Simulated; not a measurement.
Start from `[F][SnH2][C](F)(F)F` and change one atom or group to get `CNC(F)(F)F`.

PBE0-D4/def2-TZVP geometries, multiplicity 1.

Elements past krypton have def2 core potentials.

```csv
property,`[F][SnH2][C](F)(F)F`
size of the dipole moment (B3LYP/def2-TZVPP) / D,2.92
HOMO–LUMO gap (B3LYP/def2-TZVPP) / eV,7.57
LUMO energy (B3LYP/def2-TZVPP) / eV,-1.38
HOMO energy (B3LYP/def2-TZVPP) / eV,-8.95
size of the dipole moment (ωB97M-V/def2-TZVPP) / D,2.98
HOMO–LUMO gap (PBE0/def2-TZVPP) / eV,8.05
```

Q: What does the change do to each property? (Best estimate.)

A: Computed: 
```
                                          property  `CNC(F)(F)F`  shift
  size of the dipole moment (B3LYP/def2-TZVPP) / D          2.65  -0.27
             HOMO–LUMO gap (B3LYP/def2-TZVPP) / eV          8.46   0.89
               LUMO energy (B3LYP/def2-TZVPP) / eV          0.67   2.05
               HOMO energy (B3LYP/def2-TZVPP) / eV         -7.79   1.16
size of the dipole moment (ωB97M-V/def2-TZVPP) / D          2.64  -0.34
              HOMO–LUMO gap (PBE0/def2-TZVPP) / eV          9.07   1.02
```

With PBE0 the HOMO rises by 1.13 eV and the LUMO rises by 2.15 eV, so the gap widens by about 1.02 eV. PBE moves the HOMO by 1.21 eV and ωB97M-V by 0.95 eV. The zero-point energy changes by 107.4 kJ/mol with +6 modes. Dipoles are sizes alone; their direction can turn.

B3LYP here is the variant with VWN-RPA as its local correlation; programs differ in this.

Positive LUMOs are unbound, so they and the gaps depend on the basis.

Wall times of runs on species here (8 to 10 atoms): PBE0-D4/def2-TZVPP single point (2 runs), 3.8 to 4.1 s each on 2 to 4 threads; PBE0-D4/def2-TZVP vibrational analysis (2 runs), 55 s to 2.9 min each on 2 to 4 threads, plus one NVIDIA H100 GPU for one of the runs. They ran on AMD EPYC 7R13 or Intel Xeon Platinum 8259CL. The hosts and some GPUs were shared, so the times are rough. The program was a development build.
